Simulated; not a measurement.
A set of 12 reactions (redistribution), with CCSD(T)/CBS values in kJ/mol:

```tsv
reaction	ΔE
`BN[SiH2]C` + `OC[NH][GeH3]` → `C[SiH2]NCO` + `B[NH][GeH3]`	-6.6
`C=C(F)[SiH2]Cl` + `[NH2][Al]([OH])[Br]` → `C=C(F)[SiH2]O` + `[NH2][Al]([Cl])[Br]`	-26.7
`FB(F)C1CC1` + `[SiH3][CH2][SbH2]` → `FB(F)[CH2][SbH2]` + `[SiH3]C1CC1`	5.4
`[OH][AlH][SiH2]O` + `B[CH2][SnH2][CH3]` → `[CH3][SnH2][SiH2]O` + `B[CH2][AlH][OH]`	-48.5
`OB[SiH2][SiH2]F` + `N[SiH]1SS1` → `OB[SiH]1SS1` + `N[SiH2][SiH2]F`	28.7
`B[O][AlH][BH2]` + `N[SiH2][GeH3]` → `B[O][AlH][NH2]` + `B[SiH2][GeH3]`	-77.3
`CNB(C)O` + `CO[SiH](O)Cl` → `CB(O)O` + `CN[SiH](Cl)OC`	29.6
`[CH3][Cd][Cl]` + `O[CH2][Zn][SH]` → `[SH][Cd][Cl]` + `[CH3][Zn][CH2]O`	20.2
`B[SiH](F)F` + `FC[SiH2]F` → `F[SiH2]C[SiH](F)F` + `BF`	-317.3
`B[Se]CF` + `C[O][GeH2][AlH2]` → `[BH2][GeH2][O]C` + `FC[Se][AlH2]`	-7.6
`F[SiH](Cl)S[SiH2]Cl` + `[CH3][Ge]1([NH2])[BH][O]1` → `C[Si@@H](Cl)S[Si@@H](F)Cl` + `[NH2][GeH]1[BH][O]1`	-18.7
`C[CH2][Sn][NH2]` + `CS[SiH2][SiH3]` → `C[S][Sn][NH2]` + `CC[SiH2][SiH3]`	-63.6
```

Isolated molecules relaxed with PBE0-D4/def2-TZVP; ΔE leaves out vibrations. CBS: MP2 limit from def2 TZ/QZ plus the TZ coupled-cluster correction, frozen cores. This one scheme is used for every species. Functionals use def2-TZVPP. B3LYP here is the variant with VWN-RPA as its local correlation; programs differ in this. def2 core potentials past Kr. For Br, Cd, Ge, Sb, Se, Sn outer-core shells are correlated without core-valence functions, which leaves a few kJ/mol of doubt a bond. Scalar relativity is left out up to krypton. One conformer a species, not always the lowest. Close contacts that the SMILES don't draw, and that count in the energies: Al···F 2.01 Å in `FC[Se][AlH2]`.

(1) Give the mean, mean absolute and largest difference (level minus CCSD(T)/CBS, kJ/mol) for: PBE-D4, r2SCAN-D4, PBE0-D4, B3LYP-D4, ωB97X-V, ωB97M-V, PBE, r2SCAN, PBE0, B3LYP, CCSD/def2-TZVPP, CCSD(T)/def2-TZVPP, HF/def2-QZVPP, MP2/CBS(def2). (Best estimate.)

The largest T1 diagnostic in the set is 0.016, for `[NH2][GeH]1[BH][O]1` (customary mark 0.02).

CCSD(T)/CBS is a level of theory with its own doubt, and the functionals carry their triple-zeta basis error, so these figures describe this set and don't rank the functionals.

## Answers

(1) The calculation gave: 
```tsv
level	mean	mean absolute	largest
PBE-D4	2.1	6.0	25.6
r2SCAN-D4	-1.2	4.1	9.7
PBE0-D4	0.7	3.9	16.0
B3LYP-D4	0.1	4.0	12.9
ωB97X-V	0.2	2.6	11.7
ωB97M-V	-1.7	2.3	-10.6
PBE	2.6	6.1	26.1
r2SCAN	-1.0	4.2	9.7
PBE0	1.1	3.9	16.3
B3LYP	0.8	4.5	15.8
CCSD/def2-TZVPP	0.6	1.6	3.1
CCSD(T)/def2-TZVPP	0.8	1.4	4.5
HF/def2-QZVPP	-1.4	5.5	11.3
MP2/CBS(def2)	-1.9	2.7	-16.8
```

Wall times of runs on species here (4 to 14 atoms): PBE-D4/def2-TZVPP single point (48 runs), 0.4 to 5.5 s each on 2 to 4 threads, plus one NVIDIA H100 GPU for 3 of the runs; wB97X-V/def2-TZVPP single point (48 runs), 0.95 to 13 s each on 2 to 4 threads, plus one NVIDIA H100 GPU for 3 of the runs; wB97M-V/def2-TZVPP single point (48 runs), 1.1 to 18 s each on 2 to 4 threads, plus one NVIDIA H100 GPU for 3 of the runs; PBE0-D4/def2-TZVP vibrational analysis (29 runs), 2.1 s to 3.8 min each on 2 to 4 threads. They ran on various AMD EPYC, Arm Neoverse and Intel Xeon processors (where recorded). Some hosts and some GPUs were shared, and the program was a development build.
